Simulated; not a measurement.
Consider the redistribution: `C=NB(C)[SiH3]` + `C[NH][AlH][NH2]` → `CNB(C)[SiH3]` + `C=[N][AlH][NH2]`.

Gas-phase electronic energies from the program, PBE0-D4/def2-TZVP geometries. CCSD(T)/CBS adds triple-zeta CCSD(T) − MP2 to the extrapolated MP2 energy (def2 sets, frozen cores). DFT in def2-TZVPP. One conformer a species, not always the lowest.

```
             level  ΔE (kcal/mol)  difference from CCSD(T)/CBS
            PBE-D4            0.6                          3.0
           ωB97M-V           -2.7                         -0.3
            r2SCAN           -0.1                          2.3
     HF/def2-TZVPP           -5.0                         -2.6
    MP2/def2-TZVPP           -2.6                         -0.2
   CCSD/def2-TZVPP           -3.2                         -0.8
CCSD(T)/def2-TZVPP           -2.8                         -0.4
     HF/def2-QZVPP           -4.9                         -2.5
     MP2/CBS(def2)           -2.2                          0.2
    CCSD/CBS(def2)           -2.8                         -0.4
       CCSD(T)/CBS           -2.4                            0
```

Largest T1 diagnostic among the species: 0.015.

In def2-TZVPP, CCSD(T) changes the Hartree–Fock value by +2.3 kcal/mol (the triples alone add +0.4 kcal/mol) and MP2 changes it by +2.5 kcal/mol. From PBE to PBE0 (25 % exact exchange), in def2-TZVPP and without D4, ΔE moves by −1.6 kcal/mol.

CCSD(T)/CBS has its own doubt, a few kJ/mol and more with outer-core shells, so smaller differences from it don't rank the levels.

Wall times of runs on species here (9 to 15 atoms): PBE-D4/def2-TZVPP single point (4 runs), 2.5 to 4 s each; B97M-V/def2-TZVPP single point (3 runs), 10 to 13 s each; MP2/def2-QZVPP single point (4 runs), 18 to 39 s each; CCSD(T)/def2-TZVPP single point (4 runs), 65 s to 17 min each. They ran on 2 to 4 threads of Arm Neoverse V1 or Intel Xeon Platinum 8175M (where recorded). Some hosts were shared, so the times are rough. The program was a development build.
